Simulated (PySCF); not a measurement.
Telling isomers of C$_{4}$H$_{9}$PSi apart by NMR

- shielding tensors at PBE0/pcSseg-1 (GIAO)
- GFN2-xTB structure
- run in PySCF
- no solvent, averaged over atoms made equivalent by symmetry, fast rotation or ring inversion, no relativistic terms, one computed conformer

Shifts are taken against calculated references (same method and geometry level): TMS for ¹H, ¹³C. Splittings of carbon signals by F and P are missing where no couplings were computed. Where no couplings were computed, multiplicities follow the n + 1 count of equivalent neighbours, and m marks all less simple cases (inequivalent or close neighbours, rings, F or P nearby). Shifts are as computed. Against solution values, carbons near 30 ppm lie about +3 ppm off and those near 130 ppm about +5 ppm. Of 1309 compounds with measured shifts, 239 miss one by over three times the rms of a fit or turn the order of signals round; such compounds aren't used in these exercises.

(1) Tabulate the signals of `C[Si](C)(C)C#P`, `C=CC(=C)[SiH2]P` and their relative energies.

(2) What is the quickest way to tell C[Si](C)(C)C#P from C=CC(=C)[SiH2]P?

## Answers

(1) 
```json
{"SMILES": "C[Si](C)(C)C#P", "carbon types": "1×C 3×CH3", "δC": "218.2, 1.4", "δH": "0.22 (s, 9H)", "E rel. (kcal/mol)": "0.0"}
{"SMILES": "C=CC(=C)[SiH2]P", "carbon types": "1×C 1×CH 2×CH2", "δC": "150.1, 149.6, 142.2, 124.6", "δH": "6.88 (m, 1H), 6.27 (m, 1H), 5.90 (m, 1H), 5.56 (m, 1H), 5.54 (m, 1H), 4.86 (m, 2H), 1.03 (m, 2H)", "E rel. (kcal/mol)": "27.8"}
```

Energies are electronic energies at PBE0/pcSseg-1 on these geometries, without zero-point or thermal terms, each for the one conformer computed, which needn't be the lowest.

(2) Count the carbon signals: 2 against 4. The first has a carbon bonded to P, Si (C) at 218.2 ppm, the second an alkene CH at 150.1 ppm. In the proton spectra the most deshielded non-exchanging signals are 0.22 (s, 9H) and 6.88 (m, 1H).

Cost: of two timed runs behind this (PBE0/pcSseg-1 NMR shielding; inputs of 15 atoms), the shorter took 19 s of wall time and the longer 45 s, on one thread of Arm Neoverse N1 or Arm Neoverse V1. The hosts were shared with other jobs.
